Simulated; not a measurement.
Problem. Ac75+, configuration [Ne] 3s2 3p2. Method: Dirac Kohn-Sham, PBE, spin-unpolarised, spherical densities, point nucleus; open shells are shared between the two j in proportion to 2j + 1; computed with a radial shooting solver on a logarithmic mesh with Libxc functionals.

Spin-orbit splittings of the eigenvalues, e(l+1/2) - e(l-1/2), with zeta = 2 splitting/(2l+1) and mean radii in bohr:

shell  occ.  splitting (eV)  zeta (eV)  <r> j=l-1/2  <r> j=l+1/2
2p        6            3332       2222      0.04774      0.05724
3p        2               ?          ?       0.1340       0.1482

Estimate the 3p splitting.

Solution. 906.2 eV (zeta = 604.2 eV).

The run behind this took 0.07 s of wall time on one thread (processor not recorded).
